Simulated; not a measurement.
The numbers below are computed, except where a source is named.
The holmium ion Ho9+, configuration [Kr] 4d10 4f9 5s2 5p1.

Level of theory: scalar-relativistic Kohn-Sham, LB94 model potential, spin-polarised, spherical densities, finite nucleus; open shells are filled with parallel spins first (spin-orbit coupling, left out, can overturn this in heavy ions); Fermi nuclear charge, rms radius 5.2022 fm (a radial shooting solver on a logarithmic mesh with Libxc functionals).

Energy parts (eV):
| part | energy |
|---|---|
| kinetic | 371502.03 |
| electron-nucleus | -832072.87 |
| Hartree | 125147.42 |
(The LB94 potential has no energy functional, so no total or exchange-correlation energy is given.)

Orbitals (lengths in bohr, moments of r in powers of bohr; r(max) is where P^2 peaks; r(90%) holds 90 % of the orbital's charge):
[
 {"orbital": "1s up", "occ.": "1", "eigenvalue (eV)": "-55856.81", "r(max)": "0.01311", "r(90%)": "0.0375", "<r^2>": "0.0005865"},
 {"orbital": "1s down", "occ.": "1", "eigenvalue (eV)": "-55856.81", "r(max)": "0.01311", "r(90%)": "0.0375", "<r^2>": "0.0005865"},
 {"orbital": "2s up", "occ.": "1", "eigenvalue (eV)": "-9493.342", "r(max)": "0.07454", "r(90%)": "0.136", "<r^2>": "0.009134"},
 {"orbital": "2s down", "occ.": "1", "eigenvalue (eV)": "-9493.350", "r(max)": "0.07454", "r(90%)": "0.136", "<r^2>": "0.009135"},
 {"orbital": "2p up", "occ.": "3", "eigenvalue (eV)": "-8435.693", "r(max)": "0.06053", "r(90%)": "0.127", "<r^2>": "0.007406"},
 {"orbital": "2p down", "occ.": "3", "eigenvalue (eV)": "-8435.647", "r(max)": "0.06053", "r(90%)": "0.127", "<r^2>": "0.007406"},
 {"orbital": "3s up", "occ.": "1", "eigenvalue (eV)": "-2252.611", "r(max)": "0.2112", "r(90%)": "0.336", "<r^2>": "0.06016"},
 {"orbital": "3s down", "occ.": "1", "eigenvalue (eV)": "-2252.602", "r(max)": "0.2112", "r(90%)": "0.336", "<r^2>": "0.06011"},
 {"orbital": "3p up", "occ.": "3", "eigenvalue (eV)": "-1928.811", "r(max)": "0.2076", "r(90%)": "0.341", "<r^2>": "0.06042"},
 {"orbital": "3p down", "occ.": "3", "eigenvalue (eV)": "-1928.734", "r(max)": "0.2076", "r(90%)": "0.341", "<r^2>": "0.06036"},
 {"orbital": "3d up", "occ.": "5", "eigenvalue (eV)": "-1516.611", "r(max)": "0.1693", "r(90%)": "0.322", "<r^2>": "0.05042"},
 {"orbital": "3d down", "occ.": "5", "eigenvalue (eV)": "-1516.585", "r(max)": "0.1693", "r(90%)": "0.322", "<r^2>": "0.05036"},
 {"orbital": "4s up", "occ.": "1", "eigenvalue (eV)": "-572.0359", "r(max)": "0.4832", "r(90%)": "0.744", "<r^2>": "0.3027"},
 {"orbital": "4s down", "occ.": "1", "eigenvalue (eV)": "-568.1549", "r(max)": "0.4832", "r(90%)": "0.745", "<r^2>": "0.3032"},
 {"orbital": "4p up", "occ.": "3", "eigenvalue (eV)": "-465.6025", "r(max)": "0.5049", "r(90%)": "0.797", "<r^2>": "0.3417"},
 {"orbital": "4p down", "occ.": "3", "eigenvalue (eV)": "-461.8536", "r(max)": "0.5051", "r(90%)": "0.798", "<r^2>": "0.3424"},
 {"orbital": "4d up", "occ.": "5", "eigenvalue (eV)": "-321.3914", "r(max)": "0.5218", "r(90%)": "0.883", "<r^2>": "0.4024"},
 {"orbital": "4d down", "occ.": "5", "eigenvalue (eV)": "-317.8417", "r(max)": "0.5222", "r(90%)": "0.885", "<r^2>": "0.4039"},
 {"orbital": "4f up", "occ.": "7", "eigenvalue (eV)": "-161.8506", "r(max)": "0.5104", "r(90%)": "1.13", "<r^2>": "0.5834"},
 {"orbital": "4f down", "occ.": "2", "eigenvalue (eV)": "-158.7027", "r(max)": "0.5112", "r(90%)": "1.13", "<r^2>": "0.5892"},
 {"orbital": "5s up", "occ.": "1", "eigenvalue (eV)": "-195.7417", "r(max)": "1.072", "r(90%)": "1.61", "<r^2>": "1.454"},
 {"orbital": "5s down", "occ.": "1", "eigenvalue (eV)": "-193.3102", "r(max)": "1.073", "r(90%)": "1.62", "<r^2>": "1.459"},
 {"orbital": "5p up", "occ.": "1", "eigenvalue (eV)": "-164.7442", "r(max)": "1.178", "r(90%)": "1.78", "<r^2>": "1.769"},
 {"orbital": "5p down", "occ.": "0", "eigenvalue (eV)": "-162.3815", "r(max)": "1.179", "r(90%)": "1.79", "<r^2>": "1.780"}
]

The highest occupied level is 4f down at -158.70 eV. The configuration is held as typed, so some empty levels lie below it. For comparison, the ionisation energy in NIST's Atomic Spectra Database is 173 eV (theoretical). In exact Kohn-Sham theory the highest level is minus the ionisation energy, but local and semilocal functionals leave it too shallow, through self-interaction and a potential that decays too fast; potentials with the right tail come closer. The density falls to 0.001 e/bohr^3 at r = 2.41 bohr.

Run time: the run behind this took 0.23 s of wall time on one thread (processor not recorded).
